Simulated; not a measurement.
```yaml
crystal:
  periodic: [false, false, false]
  atoms:
    - {symbol: Mg, position_ang: [-3.073774, -0.188906, 0.100044]}
    - {symbol: C, position_ang: [2.670077, 0.164361, -0.085505]}
    - {symbol: C, position_ang: [-1.139139, -0.070194, 0.036168]}
    - {symbol: C, position_ang: [0.091252, 0.005508, -0.003500]}
    - {symbol: C, position_ang: [1.451584, 0.089231, -0.047206]}
basis:
  gaussian: {orbitals: def2-TZVP, initial_orbitals: start.molden}
hamiltonian: {xc: pbe, dispersion: d4}
scf: {omitted_lower_state_checks: [starts]}
output: {orbitals: {seedname: orbitals}}
```

The file start.molden holds the orbitals of an earlier run on this structure, at another level or in another basis.

```sh
$ dft run in.yaml --threads 4 --pin off --events-out ev --progress --plain --max-ram 3916MiB
```

Output, abridged:

```
Functional definition: PBE
1008 factors; their error is unknown
mean field evaluation 1: about -9577.5177 eV, gradient 8.4e0 eV
mean field evaluation 2: about -9576.4736 eV, gradient 1.8e1 eV
mean field evaluation 4: about -9577.7239 eV, gradient 2.7e-1 eV
mean field evaluation 8: about -9577.7232 eV, gradient 4.7e-2 eV
mean field evaluation 16: about -9577.7233 eV, gradient 7.4e-4 eV
mean field evaluation 32: about -9577.7233 eV, gradient 7.3e-4 eV
Error: the lowest state found, at -9577.723292308 eV with a gradient of 7.83e-4 eV, was not shown to be a converged minimum: no further step was taken; its lowest curvature is 8.58e-3 eV
```

(1) Can the result of this run be used?

## Answers

(1) No. The run stopped with an error.

Time and hardware: the PBE-D4/def2-TZVP single point behind this (5 atoms in its input) lasted 5.5 s of wall time on 4 threads of Arm Neoverse V1. The host was shared, so the time is rough. The program was a development build.
